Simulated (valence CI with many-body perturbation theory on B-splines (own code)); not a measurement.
## Bk XLVIII: E2, M1 decay

Method: configuration interaction combined with many-body perturbation theory (CI+MBPT): four valence electrons over a frozen Dirac-Fock core [Kr] 4d10, a basis of 7 s, 7 p, 7 d, 7 f, 4 g, 2 h functions for each j, with the one-electron correlation potential Σ1 (screened to all orders), the two-electron term Σ2, the three-electron term Σ3, Breit, model QED; selected single and double excitations, second order for the rest, scaled by the run's own slope (own B-spline code, finite nucleus).

No measured spectrum was set against this ion. As an estimate, large intervals hold to a few tenths of a per cent, small ones and those within an open d or f shell to about a per cent. The list stops below the first excitations out of the core.

Lines 1 to 50 of 120 in falling wavelength, among levels below 2162200 cm⁻¹, chosen from the decays that carry over 1 % of a level's rate. Wavelengths and rates use the calculated energies. Electric multipoles are in the length gauge, E1 and E2 with the static RPA response of the core. Weak lines are less certain than strong ones. Lines between different terms over intervals too small for the method are left out, as are lines whose strength nearly cancels.

Levels are named by their leading jj configuration (3d3/2^4 stands for four electrons in 3d with j = 3/2), which in mixed levels can hold well under half, so a name can repeat and another be missing. Letters in brackets count levels of one name in rising energy.

```csv
λ vac (Å),Upper,Lower,Type,A (s⁻¹),Branch %
16660,(4f5/2^3 4f7/2) J=8,(4f5/2^3 4f7/2) J=7,M1,1.91e+00,100.0
10720,(4f5/2^3 4f7/2) J=7,(4f5/2^3 4f7/2) J=6 [a],M1,1.32e+01,100.0
4250,(4f5/2^3 4f7/2) J=3 [a],(4f5/2^3 4f7/2) J=4 [a],M1,2.63e+02,1.0
3626,(4f5/2^3 4f7/2) J=3 [c],(4f5/2^3 4f7/2) J=4 [c],M1,3.10e+02,2.6
2591,(4f5/2^2 4f7/2^2) J=5 [b],(4f5/2^2 4f7/2^2) J=4 [a],M1,9.78e+02,1.8
2465,(4f5/2^3 4f7/2) J=2 [c],(4f5/2^3 4f7/2) J=1 [b],M1,1.17e+03,5.7
2420,(4f5/2^3 4f7/2) J=6 [a],(4f5/2^3 4f7/2) J=5 [a],M1,1.71e+03,99.9
2128,(4f5/2^2 4f7/2^2) J=8 [b],(4f5/2^2 4f7/2^2) J=7 [a],M1,8.79e+02,3.2
2055,(4f5/2^4) J=2,(4f5/2^4) J=4,E2,3.62e-02,100.0
2011,(4f5/2^3 4f7/2) J=5 [b],(4f5/2^3 4f7/2) J=6 [a],M1,3.10e+02,3.2
1762,(4f5/2^3 4f7/2) J=4 [b],(4f5/2^3 4f7/2) J=3 [b],M1,2.10e+03,28.5
1699,(4f5/2^3 4f7/2) J=5 [c],(4f5/2^3 4f7/2) J=4 [b],M1,1.99e+03,14.5
1626,(4f5/2^3 4f7/2) J=5 [b],(4f5/2^3 4f7/2) J=4 [a],M1,1.67e+03,17.5
1558,(4f5/2^3 4f7/2) J=4 [c],(4f5/2^3 4f7/2) J=5 [b],M1,9.46e+02,5.3
1517,(4f5/2^3 4f7/2) J=4 [b],(4f5/2^3 4f7/2) J=3 [a],M1,4.46e+02,6.0
1482,(4f5/2^2 4f7/2^2) J=5 [b],(4f5/2^3 4f7/2) J=6 [b],M1,7.17e+02,1.3
1466,(4f5/2^3 4f7/2) J=1 [b],(4f5/2^3 4f7/2) J=2 [b],M1,5.81e+02,1.2
1351,(4f5/2^3 4f7/2) J=6 [b],(4f5/2^3 4f7/2) J=5 [b],M1,5.17e+02,3.6
1281,(4f5/2^2 4f7/2^2) J=2 [b],(4f5/2^3 4f7/2) J=1 [b],M1,1.52e+03,1.6
1218,(4f5/2^2 4f7/2^2) J=6 [b],(4f5/2^2 4f7/2^2) J=6 [a],M1,1.57e+03,3.5
1152,(4f5/2^3 4f7/2) J=5 [c],(4f5/2^3 4f7/2) J=5 [b],M1,5.51e+02,4.0
1118,(4f5/2^3 4f7/2) J=4 [b],(4f5/2^3 4f7/2) J=4 [a],M1,5.47e+02,7.4
1105,(4f5/2^2 4f7/2^2) J=0 [a],(4f5/2^3 4f7/2) J=1 [b],M1,2.82e+03,9.9
1098,(4f5/2^3 4f7/2) J=5 [b],(4f5/2^3 4f7/2) J=5 [a],M1,1.28e+03,13.3
1076,(4f5/2^3 4f7/2) J=4 [c],(4f5/2^3 4f7/2) J=3 [b],M1,1.05e+04,58.8
991.0,(4f5/2^4) J=0,(4f5/2^4) J=2,E2,6.42e+00,100.0
931.6,(4f5/2^2 4f7/2^2) J=4 [b],(4f5/2^3 4f7/2) J=4 [b],M1,4.43e+03,6.4
925.3,(4f5/2^2 4f7/2^2) J=5 [a],(4f5/2^3 4f7/2) J=5 [b],M1,1.40e+04,12.8
919.3,(4f5/2^3 4f7/2) J=2 [c],(4f5/2^3 4f7/2) J=2 [b],M1,6.36e+03,31.2
905.2,(4f5/2^3 4f7/2) J=3 [c],(4f5/2^3 4f7/2) J=2 [b],M1,1.04e+03,8.8
891.3,(4f5/2^2 4f7/2^2) J=6 [a],(4f5/2^3 4f7/2) J=6 [a],M1,1.01e+04,7.5
874.0,(4f5/2^3 4f7/2) J=6 [b],(4f5/2^3 4f7/2) J=7,M1,7.77e+02,5.3
858.6,(4f5/2^3 4f7/2) J=1 [a],(4f5/2^4) J=2,M1,3.30e+04,100.0
858.5,(4f5/2^3 4f7/2) J=1 [b],(4f5/2^4) J=0,M1,4.25e+04,89.2
841.7,(4f5/2^3 4f7/2) J=2 [c],(4f5/2^3 4f7/2) J=3 [b],M1,9.11e+02,4.5
840.1,(4f5/2^3 4f7/2) J=4 [b],(4f5/2^3 4f7/2) J=5 [a],M1,4.94e+02,6.7
829.8,(4f5/2^3 4f7/2) J=3 [c],(4f5/2^3 4f7/2) J=3 [b],M1,3.55e+03,29.8
808.2,(4f5/2^3 4f7/2) J=6 [b],(4f5/2^3 4f7/2) J=6 [a],M1,3.34e+03,23.0
801.3,(4f5/2^3 4f7/2) J=2 [c],(4f5/2^3 4f7/2) J=2 [a],M1,3.00e+03,14.7
798.5,(4f5/2^2 4f7/2^2) J=7 [a],(4f5/2^3 4f7/2) J=7,M1,2.82e+04,36.8
796.7,(4f5/2^3 4f7/2) J=5 [a],(4f5/2^4) J=4,M1,7.47e+04,100.0
795.9,(4f5/2^3 4f7/2) J=4 [c],(4f5/2^3 4f7/2) J=4 [a],M1,3.41e+03,19.1
790.6,(4f5/2^3 4f7/2) J=3 [c],(4f5/2^3 4f7/2) J=2 [a],M1,6.03e+03,50.6
781.2,(4f5/2^3 4f7/2) J=2 [c],(4f5/2^3 4f7/2) J=3 [a],M1,2.24e+03,11.0
780.6,(4f5/2^2 4f7/2^2) J=3 [b],(4f5/2^3 4f7/2) J=4 [b],M1,1.55e+04,33.0
772.9,(4f5/2^2 4f7/2^2) J=2 [a],(4f5/2^3 4f7/2) J=2 [b],M1,1.54e+03,1.3
769.5,(4f5/2^3 4f7/2) J=3 [a],(4f5/2^4) J=2,M1,4.23e+03,16.2
765.3,(4f5/2^2 4f7/2^2) J=8 [a],(4f5/2^3 4f7/2) J=8,M1,4.53e+04,68.2
759.5,(4f5/2^2 4f7/2^2) J=4 [a],(4f5/2^3 4f7/2) J=3 [b],M1,3.89e+03,2.5
757.8,(4f5/2^2 4f7/2^2) J=3 [a],(4f5/2^3 4f7/2) J=2 [b],M1,6.85e+03,6.2
```

Cost: the run behind this took 2.9 min (wall time) on one thread of Intel Xeon at 2.3 GHz. The host was shared, so the time is rough.
